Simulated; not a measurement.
Reactions of CH6InNO (`C[NH][InH][OH]`).

Program: an electronic-structure code. Geometries: PBE0-D4/def2-TZVP. ΔE: electronic, gas phase. CBS: MP2 limit from def2 TZ/QZ plus the TZ coupled-cluster correction, frozen cores. This one scheme is used for every species, atoms too. Functionals use def2-TZVPP. Open shells (•) are unrestricted, without spin–orbit coupling. Spin–orbit coupling would lower the free atoms: a little for C, O; strongly for In. Elements past krypton have def2 core potentials. Bonds to In are less sure, by a few kJ/mol each and by 10 to 20 or more in all where they break to atoms, as the def2 sets lack core-valence functions. One conformer a species, not always the lowest.

```json
{"reaction": "`C[NH][InH][OH]` + H–F → `C[NH][InH][F]` + H₂O", "PBE0-D4 (kJ/mol)": "-43", "MP2/CBS(def2) (kJ/mol)": "-37", "CCSD(T)/CBS(def2) (kJ/mol)": "-40"}
{"reaction": "`C[NH][InH][OH]` → `NC[O][InH2]`", "PBE0-D4 (kJ/mol)": "56", "MP2/CBS(def2) (kJ/mol)": "82", "CCSD(T)/CBS(def2) (kJ/mol)": "72"}
{"reaction": "`C[NH][InH][OH]` + `CNC` → `C[N](C)[InH][OH]` + CH₃NH₂", "PBE0-D4 (kJ/mol)": "0", "MP2/CBS(def2) (kJ/mol)": "-6", "CCSD(T)/CBS(def2) (kJ/mol)": "-3"}
{"reaction": "`C[NH][InH][OH]` + H₂ → `[OH][InH2]` + CH₃NH₂", "PBE0-D4 (kJ/mol)": "-18", "MP2/CBS(def2) (kJ/mol)": "7", "CCSD(T)/CBS(def2) (kJ/mol)": "-3"}
{"reaction": "`C[NH][InH][OH]` → `[CH3][In]([NH2])[OH]`", "PBE0-D4 (kJ/mol)": "-66", "MP2/CBS(def2) (kJ/mol)": "-82", "CCSD(T)/CBS(def2) (kJ/mol)": "-74"}
{"reaction": "`C[NH][InH][OH]` + `OBS` → `[OH][InH][SH]` + `CNBO`", "PBE0-D4 (kJ/mol)": "-140", "MP2/CBS(def2) (kJ/mol)": "-132", "CCSD(T)/CBS(def2) (kJ/mol)": "-132"}
{"reaction": "`C[NH][InH][OH]` → `[CH2]` (triplet) + `[NH2][InH][OH]`", "PBE0-D4 (kJ/mol)": "390", "MP2/CBS(def2) (kJ/mol)": "401", "CCSD(T)/CBS(def2) (kJ/mol)": "391"}
{"reaction": "`C[NH][InH][OH]` + NH₃ → `[NH2][InH][OH]` + CH₃NH₂", "PBE0-D4 (kJ/mol)": "-2", "MP2/CBS(def2) (kJ/mol)": "1", "CCSD(T)/CBS(def2) (kJ/mol)": "0"}
{"reaction": "`C[NH][InH][OH]` + H₂S → `[OH][InH][SH]` + CH₃NH₂", "PBE0-D4 (kJ/mol)": "-92", "MP2/CBS(def2) (kJ/mol)": "-82", "CCSD(T)/CBS(def2) (kJ/mol)": "-81"}
{"reaction": "`C[NH][InH][OH]` → C• + 6 H• + In• + N• + O•", "PBE0-D4 (kJ/mol)": "3211", "MP2/CBS(def2) (kJ/mol)": "3290", "CCSD(T)/CBS(def2) (kJ/mol)": "3256"}
```

Largest T1 diagnostic: 0.017, for `[OH][InH2]`.

Wall times of runs on species here (2 to 13 atoms): PBE0-D4/def2-TZVPP single point (18 runs), 0.05 to 4.3 s each on 2 to 4 threads, plus one NVIDIA H100 GPU for one of the runs; CCSD(T)/def2-TZVPP single point (18 runs), 0.1 s to 4 min each on 2 to 4 threads, plus one NVIDIA H100 GPU for 3 of the runs; PBE0-D4/def2-TZVP relaxation (18 runs), 0.15 to 84 s each on 2 to 4 threads, plus one NVIDIA H100 GPU for one of the runs; PBE0-D4/def2-TZVP vibrational analysis (15 runs), 0.15 to 95 s each on 2 to 4 threads, plus one NVIDIA H100 GPU for one of the runs. They ran on various AMD EPYC and Arm Neoverse processors (where recorded). Some hosts and some GPUs were shared, so the times are rough. The program was a development build.
